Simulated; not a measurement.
Reaction (formal exchange of groups at a B–C bond): `C=C(F)BC` + `C=C=C(C)F` → `C=C=C(F)BC` + `C=C(C)F`

Computed with an electronic-structure code on PBE0-D4/def2-TZVP structures; ΔE is electronic, products minus reactants. CBS: MP2 limit from def2 TZ/QZ plus the TZ coupled-cluster correction, frozen cores. DFT in def2-TZVPP. B3LYP here is the variant with VWN-RPA as its local correlation; programs differ in this. One conformer a species, not always the lowest.

| level | ΔE (kJ/mol) | difference from CCSD(T)/CBS |
| --- | --- | --- |
| r2SCAN-D4 | -24.3 | -5.7 |
| PBE0-D4 | -21.9 | -3.3 |
| B3LYP-D4 | -20.8 | -2.2 |
| ωB97X-V | -20.5 | -1.9 |
| ωB97M-V | -21.3 | -2.7 |
| PBE | -22.7 | -4.1 |
| PBE0 | -22.1 | -3.5 |
| B3LYP | -21.3 | -2.7 |
| HF/def2-TZVPP | -20.3 | -1.7 |
| CCSD/def2-TZVPP | -18.7 | -0.1 |
| CCSD(T)/def2-TZVPP | -18.7 | -0.1 |
| HF/def2-QZVPP | -20.2 | -1.6 |
| MP2/def2-QZVPP | -20.6 | -2.0 |
| SCS-MP2/def2-QZVPP | -19.0 | -0.4 |
| HF/CBS(def2) | -20.2 | -1.6 |
| CCSD/CBS(def2) | -18.6 | 0.0 |
| CCSD(T)/CBS | -18.6 | 0 |

Largest T1 diagnostic among the species: 0.013.

CCSD(T)/CBS has its own doubt, a few kJ/mol and more with outer-core shells, so smaller differences from it don't rank the levels.

Wall-clock times of runs on species here (9 to 12 atoms): PBE0-D4/def2-TZVPP single point (4 runs), 1.1 to 3.4 s each; PBE0-D4/def2-TZVP vibrational analysis (3 runs), 53 s to 2.9 min each. They ran on 2 to 4 threads of various AMD EPYC, Arm Neoverse and Intel Xeon processors. The hosts were shared with other jobs. The program was a development build.
